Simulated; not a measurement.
A set of 12 reactions (ligand exchange), with CCSD(T)/CBS values in kJ/mol:

```csv
reaction,ΔE
`C[O][Zr]([O]C)([O]C)[O]C` + `CCNC` → `CC[N](C)[Zr]([O]C)([O]C)[O]C` + CH₃OH,68.6
`[OH][Al]([Cl])[SiH2]Cl` + NH₃ → `N[SiH2][Al]([OH])[Cl]` + HCl,57.3
`B[SiH](B)F` + HCl → `B[SiH](F)Cl` + BH₃,-119.3
`N[SiH2][GeH2][SH]` + `CCO` → `CCO[SiH2]N` + `[SH][GeH3]`,-97.3
`Cl[SiH2]S[Si](Cl)(Cl)Cl` + HBr → `Cl[Si](Cl)(Cl)Br` + `S[SiH2]Cl`,-22.6
`[CH3][In]([F])[GeH3]` + HI → `[CH3][In]([F])[I]` + GeH₄,-95.4
`BNC(F)S` + `O[SiH2]S` → `BO[SiH2]S` + `NC(F)S`,5.1
`B[SiH](B)F` + `[OH][GeH3]` → `B[O][GeH3]` + `B[SiH2]F`,-165.1
`B[SiH](B)F` + `[SiH3]C[AsH2]` → `B[AsH]C[SiH3]` + `B[SiH2]F`,-45.6
`[OH][Al]([Br])[Br]` + HCl → `[OH][Al]([Cl])[Br]` + HBr,1.0
`[CH3][Sc]([Cl])[O][SiH3]` + CH₃OH → `C[O][Sc]([CH3])[O][SiH3]` + HCl,37.8
`CO[SiH2]S[SiH](F)F` + `O[SiH](O)O` → `CO[SiH2]O[SiH](O)O` + `F[SiH](F)S`,-58.9
```

Computed with an electronic-structure code on PBE0-D4/def2-TZVP structures; ΔE is electronic, products minus reactants. CBS: MP2 limit from def2 TZ/QZ plus the TZ coupled-cluster correction, frozen cores. This one scheme is used for every species. DFT in def2-TZVPP. B3LYP here is the variant with VWN-RPA as its local correlation; programs differ in this. def2 core potentials past Kr. For As, Br, Ge, I, In, Sc, Zr outer-core shells are correlated without core-valence functions, which leaves a few kJ/mol of doubt a bond. Scalar relativity is left out up to krypton. One conformer a species, not always the lowest.

(1) Give the mean, mean absolute and largest difference (level minus CCSD(T)/CBS, kJ/mol) for: PBE-D4, r2SCAN-D4, PBE0-D4, B3LYP-D4, ωB97X-V, ωB97M-V, PBE, B3LYP, CCSD/def2-TZVPP, CCSD(T)/def2-TZVPP, HF/def2-QZVPP, MP2/def2-QZVPP, SCS-MP2/def2-QZVPP, HF/CBS(def2). (An estimate is asked.)

The largest T1 diagnostic in the set is 0.016, for `C[O][Zr]([O]C)([O]C)[O]C` (customary mark 0.02).

CCSD(T)/CBS is a level of theory with its own doubt, and the functionals carry their triple-zeta basis error, so these figures describe this set and don't rank the functionals.

Answers

(1) The calculation gave: 
| level | mean | mean absolute | largest |
| --- | --- | --- | --- |
| PBE-D4 | 7.7 | 8.1 | 18.8 |
| r2SCAN-D4 | 2.7 | 3.3 | 5.8 |
| PBE0-D4 | 5.7 | 5.8 | 12.8 |
| B3LYP-D4 | 1.2 | 3.2 | 6.8 |
| ωB97X-V | 1.2 | 2.5 | 9.4 |
| ωB97M-V | 0.6 | 3.0 | 6.6 |
| PBE | 7.6 | 9.0 | 18.9 |
| B3LYP | 0.9 | 6.7 | 24.7 |
| CCSD/def2-TZVPP | -0.8 | 3.3 | -6.5 |
| CCSD(T)/def2-TZVPP | -0.5 | 2.2 | 5.7 |
| HF/def2-QZVPP | -6.2 | 17.0 | 38.6 |
| MP2/def2-QZVPP | -2.7 | 4.1 | -12.0 |
| SCS-MP2/def2-QZVPP | -3.4 | 4.3 | -11.5 |
| HF/CBS(def2) | -6.3 | 17.1 | 38.7 |

Wall-clock times of runs on species here (2 to 28 atoms): PBE-D4/def2-TZVPP single point (40 runs), 0.25 to 15 s each on 2 to 11 threads, plus one NVIDIA H100 GPU for 7 of the runs; B97M-V/def2-TZVPP single point (33 runs), 0.7 to 49 s each on 2 to 11 threads, plus one NVIDIA H100 GPU for 4 of the runs; wB97M-V/def2-TZVPP single point (40 runs), 0.8 to 60 s each on 2 to 11 threads, plus one NVIDIA H100 GPU for 7 of the runs; PBE0-D4/def2-TZVP vibrational analysis (31 runs), 1.5 s to 7 min each on 2 to 4 threads, plus one NVIDIA H100 GPU for 2 of the runs. They ran on various AMD EPYC, Arm Neoverse and Intel Xeon processors (where recorded). Some hosts and some GPUs were shared, so the times are rough. The program was a development build.
